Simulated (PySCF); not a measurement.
Compound: C6H9N.
Structure used (PBE0-D3(BJ)/def2-SVP), in Å, numbered top down from 1:
```
atom  x, y, z in Å
N1     2.0943   -0.7963   -0.3608
C2     0.7332   -0.3039   -0.4584
C3    -0.2351   -1.3075    0.1099
C4    -1.4668   -0.9362    0.4960
C5    -1.8747    0.4667    0.4323
C6    -0.9559    1.4329    0.2656
C7     0.4996    1.0765    0.1673
H8     2.7379   -0.1429   -0.8027
H9     2.3691   -0.8490    0.6199
H10    0.4968   -0.2273   -1.5410
H11    0.0842   -2.3537    0.1188
H12   -2.1863   -1.6810    0.8466
H13   -2.9314    0.7182    0.5569
H14   -1.2483    2.4869    0.2709
H15    0.9313    1.0742    1.1915
H16    1.0610    1.8390   -0.3960
```

Linear response at B3LYP/def2-SVPD (PySCF, frozen core in the response, non-relativistic). The structure is a single PBE0-D3(BJ)/def2-SVP conformer in the gas phase; no vibrational or solvent corrections.

Static isotropic polarisability: 79.18 au (11.73 Å³), principal values 58.9, 85.6, 93.0 au.

Problem. What is the polarisability at 1064 nm and at the sodium D line?

Solution. 80.10 au at 1064 nm (+1.2 %), 82.44 au at 589.3 nm (+4.1 %). The rise at 589.3 nm is 3.52 times that at 1064 nm; a pure ω² law gives 3.26. The lowest singlet lies at 285 nm, shorter than both wavelengths.

Problem. What is the isotropic C6 coefficient between two such molecules, C6 = (3/π)∫α(iω)² dω?

Solution. 2468 au (Eh·bohr⁶) by a ten-point quadrature over imaginary frequencies, which is 1470 eV·Å⁶ or 142 J·nm⁶/mol.

Problem. Which effective excitation energy ω̄ makes London's formula C6 = (3/4)α²ω̄ exact here?

Solution. ω̄ = 4·C6/(3α²) = 0.525 Eh = 14.3 eV. A one-pole form α(ω) = α/(1 − ω²/ω̄²) fitted to the 1064 nm value gives 10.8 eV.

Problem. How many electrons N does the Slater–Kirkwood formula C6 = (3/4)·√N·α^(3/2) need to give this C6?

Solution. N = (4·C6/3)²/α³ = 21.8; the species has 52 electrons in all.

Problem. What does −C6/R⁶ come to at R = 10 Å between centres?

Solution. -140 J/mol. This is the leading, orientation-averaged term; C8 and higher terms are left out.

Problem. What n − 1 at the D line would an ideal gas of it have at 273.15 K and 1 atm (2.6868 × 10¹⁹ cm⁻³), by n − 1 = 2π·N·α′?

Solution. 20.62 × 10⁻⁴, a formal value whether or not that pressure can be reached.

Problem. How anisotropic is the static polarisability, by Δα² = ½[(α1 − α2)² + (α2 − α3)² + (α3 − α1)²]?

Solution. Δα = 31.1 au, or 0.39 of the isotropic value.

Problem. What three-body coefficient follows from the one-pole estimate C9 = (3/4)·α·C6?

Solution. 147000 au. This is an estimate from the two numbers above, not a computed integral.

The TDDFT B3LYP/def2-SVPD run behind this (16 atoms in its input) took 68 s of wall time on one thread (processor not recorded).
